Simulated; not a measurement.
## Molecular dynamics of C₂H₈BNO

input.yaml

```yaml
crystal:
  periodic: [false, false, false]
  atoms:
    - { symbol: B, position_ang: [0.2389, 0.7477, -0.962] }
    - { symbol: "N", position_ang: [0.6736, -0.5488, 0.2132] }
    - { symbol: C, position_ang: [-0.034, -1.8102, 0.1] }
    - { symbol: O, position_ang: [-1.005, 1.2119, -0.872] }
    - { symbol: C, position_ang: [-0.5673, 1.6623, 0.444] }
    - { symbol: H, position_ang: [0.237, 0.5821, 0.8082] }
    - { symbol: H, position_ang: [1.0905, 1.0092, -1.7154] }
    - { symbol: H, position_ang: [1.6766, -0.686, 0.2179] }
    - { symbol: H, position_ang: [0.1793, -2.444, 0.9654] }
    - { symbol: H, position_ang: [-1.1027, -1.6015, 0.0746] }
    - { symbol: H, position_ang: [0.2286, -2.3603, -0.8102] }
    - { symbol: H, position_ang: [-0.2053, 2.6848, 0.4156] }
    - { symbol: H, position_ang: [-1.4102, 1.5527, 1.1207] }
magnetization:
  spin_polarized: true
basis:
  gaussian: { orbitals: STO-3G }
hamiltonian:
  xc: pbe0
  dispersion: d4
md:
  timestep: 0.5
  n_steps: 150
  ensemble: nve
  temperature: 300.0
  initial_velocities: maxwell_boltzmann
  seed: 434378
```

Run as:

```bash
$ dft run input.yaml --threads 1 --pin off --max-ram 2048MiB --backend cpu --events-out ev --progress --plain --runs-dir out
```

It starts from a rough guess of a transition structure, not a stationary point.

Output, in part (step lines, the closing report, with atoms numbered from 0):

```
md step     0: t =     0.00 fs  T =   300.0 K  F+E_penalty+E_count = -6326.99737425 eV  E_kin = 0.426558 eV  conserved = -6326.57081625 eV  (25 SCF iters)
[... lines left out ...]
Total energy: -6329.47368327 eV, -232.6038675889 hartree
Atom 0 at     0.340529     0.546607    -1.119327 Å, force    -1.247878    -1.820909     3.016355 eV/Å
Atom 1 at     0.674943    -0.830932    -0.624792 Å, force    -1.645789    -0.305953     0.475585 eV/Å
Atom 2 at     0.130699    -1.832284     0.527119 Å, force     0.292051     3.788108    -0.503821 eV/Å
Atom 3 at    -0.236367     1.508992    -0.272290 Å, force     1.320683    -0.845974    -1.083585 eV/Å
Atom 4 at    -1.503662     1.776589     0.379162 Å, force     0.587771     0.612185    -1.339468 eV/Å
Atom 5 at    -2.022204     0.891546     0.859935 Å, force     0.485562     0.610390    -0.278594 eV/Å
Atom 6 at     0.730794     0.765611    -2.237274 Å, force    -0.011409     0.235730     0.962579 eV/Å
Atom 7 at     1.275062    -1.368256    -1.295533 Å, force    -0.313863    -0.126194     0.164161 eV/Å
Atom 8 at     0.998518    -2.388762     0.912694 Å, force    -0.045197    -0.185305    -0.120943 eV/Å
Atom 9 at    -0.242898    -1.156347     1.361989 Å, force     0.570169    -0.742588    -0.896422 eV/Å
Atom 10 at    -0.728820    -2.524092     0.321925 Å, force     0.753312     0.460789    -0.826638 eV/Å
Atom 11 at    -1.310489     2.619847     1.161308 Å, force    -0.554294    -1.511306    -1.348540 eV/Å
Atom 12 at    -2.119580     2.160335    -0.511878 Å, force    -0.191118    -0.168973     1.779331 eV/Å
Dipole moment:    -0.233116    -0.276925     0.190762 e Å
```

The steps, from the saved trajectory:

| time (fs) | T (K) | potential energy less start (eV) | conserved less start (meV/atom) |
| --- | --- | --- | --- |
| 0.0 | 300 | 0.000 | 0.00 |
| 2.5 | 271 | 0.042 | 0.03 |
| 5.0 | 435 | -0.192 | 0.01 |
| 7.5 | 679 | -0.541 | -0.12 |
| 10.0 | 960 | -0.940 | -0.08 |
| 12.5 | 1246 | -1.347 | -0.13 |
| 15.0 | 1396 | -1.559 | -0.05 |
| 17.5 | 1590 | -1.836 | -0.14 |
| 20.0 | 1768 | -2.089 | -0.15 |
| 22.5 | 1914 | -2.296 | -0.15 |
| 25.0 | 1903 | -2.280 | -0.04 |
| 27.5 | 2000 | -2.419 | -0.11 |
| 30.0 | 2104 | -2.567 | -0.16 |
| 32.5 | 2025 | -2.455 | -0.20 |
| 35.0 | 1716 | -2.013 | 0.04 |
| 37.5 | 1683 | -1.969 | -0.19 |
| 40.0 | 1550 | -1.778 | -0.06 |
| 42.5 | 1436 | -1.618 | -0.17 |
| 45.0 | 1245 | -1.343 | 0.07 |
| 47.5 | 1375 | -1.532 | -0.20 |
| 50.0 | 1400 | -1.566 | -0.08 |
| 52.5 | 1345 | -1.489 | -0.26 |
| 55.0 | 999 | -0.993 | 0.10 |
| 57.5 | 1041 | -1.056 | -0.14 |
| 60.0 | 1158 | -1.219 | 0.02 |
| 62.5 | 1519 | -1.736 | -0.23 |
| 65.0 | 1662 | -1.937 | -0.06 |
| 67.5 | 1855 | -2.212 | -0.12 |
| 70.0 | 2030 | -2.461 | -0.11 |
| 72.5 | 2121 | -2.592 | -0.14 |
| 75.0 | 2041 | -2.476 | -0.12 |

All steps were run. The conserved energy stayed within 0.29 meV per atom of its start (net change -0.12 meV per atom), so the integration is sound. The system heated up, since it started high on the potential surface and ran downhill. A run of 0.075 ps of so small a system gives no equilibrium averages. The orbitals stay closed-shell, which can raise the energy where a bond breaks towards radicals; this wasn't checked here. Limits of this set-up: minimal basis.

The step under study would form N2–H6, B1–C5 and break B1–N2, C5–H6. These pairs go: N2–H6 1.35 → 3.53 Å, B1–C5 1.86 → 2.68 Å, B1–N2 1.80 → 1.50 Å, C5–H6 1.40 → 1.13 Å. In the last frame they stand as before the step (other bonds may differ from the relaxed reactants and products). It ends as one piece, C2H8BNO. Pairs count as bonded within 1.25 times the sum of covalent radii (0.12 Å more for H–H).

Last frame:

```xyz
13
Properties=species:S:1:pos:R:3
B 0.341 0.547 -1.119
N 0.675 -0.831 -0.625
C 0.131 -1.832 0.527
O -0.236 1.509 -0.272
C -1.504 1.777 0.379
H -2.022 0.891 0.860
H 0.731 0.766 -2.237
H 1.275 -1.368 -1.296
H 0.999 -2.389 0.913
H -0.243 -1.156 1.362
H -0.729 -2.524 0.322
H -1.310 2.620 1.161
H -2.120 2.160 -0.512
```

Time of the run: 7.2 min on 1 thread of Arm Neoverse V2 (shared host), peak memory 0.13 GiB.
